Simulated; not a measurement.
The gradient vanishes at this geometry of AsH3 (point group D3h).

```xyz
4

As     0.0000     0.0000     0.0000
H      1.4675     0.0000     0.0000
H     -0.7338     1.2709     0.0000
H     -0.7338    -1.2709     0.0000
```
Charge 0, spin multiplicity 1.

**Question.** Minimum or saddle, according to frozen-core CCSD(T)/def2-TZVP, restricted?

**Answer.** First-order saddle, 1124i cm⁻¹. Harmonic wavenumbers (cm⁻¹): 1124i, 900, 900, 2453, 2514, 2514. The lowest imaginary mode moves mainly H2, H3, H4. Stepping along it and relaxing lowers the energy by 39.7 kcal/mol: the bonds are kept, in a shape that is pyramidal, angles summing to 277° (that point against this one: As–H 1.52 against 1.47 Å; sorted bond angles differing by up to 28°), and the point group is then C3v (minimum).
